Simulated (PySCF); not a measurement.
**Predicted spectroscopic data**

Theory: GIAO PBE0/pcSseg-1 shieldings, structure optimised with GFN2-xTB, in PySCF 2.14 (fast rotation and ring inversion assumed for equivalent nuclei, one conformer, non-relativistic Hamiltonian, gas phase).

δ = σ(ref) − σ, references computed at the same level: ¹H (σ = 31.72 ppm), ¹³C (σ = 186.93 ppm) against TMS. Splittings of carbon signals by F and P are missing where no couplings were computed. Where no couplings were computed, multiplicities follow the n + 1 count of equivalent neighbours, and m marks all less simple cases (inequivalent or close neighbours, rings, F or P nearby). Shifts are as computed. Against solution values, carbons near 30 ppm lie about +3 ppm off and those near 130 ppm about +5 ppm. Of 1211 compounds with measured shifts, 218 miss one by over three times the rms of a fit or turn the order of signals round; such compounds aren't used in these exercises.

**1.** `[SiH3]OC[C@]12C[C@H]1C2`, C$_{5}$H$_{10}$OSi. ¹H NMR (600 MHz, computed): δ 4.97 (s, 3H), 4.24 (s, 2H), 1.61 (m, 1H), 1.23 (m, 2H), 0.54 (m, 2H). ¹³C{¹H} NMR (computed): δ 69.8 (CH2), 34.1 (CH2), 14.5 (C), 4.6 (CH).

**2.** `InChI=1S/C4H5F3O3/c5-4(6,7)3-9-1-8-2-10-3/h3H,1-2H2`. ¹H NMR (600 MHz, computed): δ 5.52 (m, 2H), 5.20 (m, 2H), 5.11 (m, 1H). ¹³C{¹H} NMR (computed): δ 128.9, 99.4, 95.8.

**3.** `O=C[SiH2]C1CCC1`, C$_{5}$H$_{10}$OSi. ¹H NMR (600 MHz, computed): δ 12.31 (t, 1H), 4.18 (m, 2H), 2.55 (m, 2H), 2.32 (m, 1H), 2.29 (m, 1H), 2.06 (m, 1H), 1.79 (m, 2H). ¹³C{¹H} NMR (computed): δ 245.3 (CH), 23.4 (CH2), 20.3 (CH2), 14.2 (CH).

Timing: 3 timed runs behind this (PBE0/pcSseg-1 NMR shielding; inputs of 15 to 17 atoms) took 19 to 27 s of wall time each, on one thread of Arm Neoverse V2 (where recorded). Some hosts were shared with other jobs, which can slow a run.
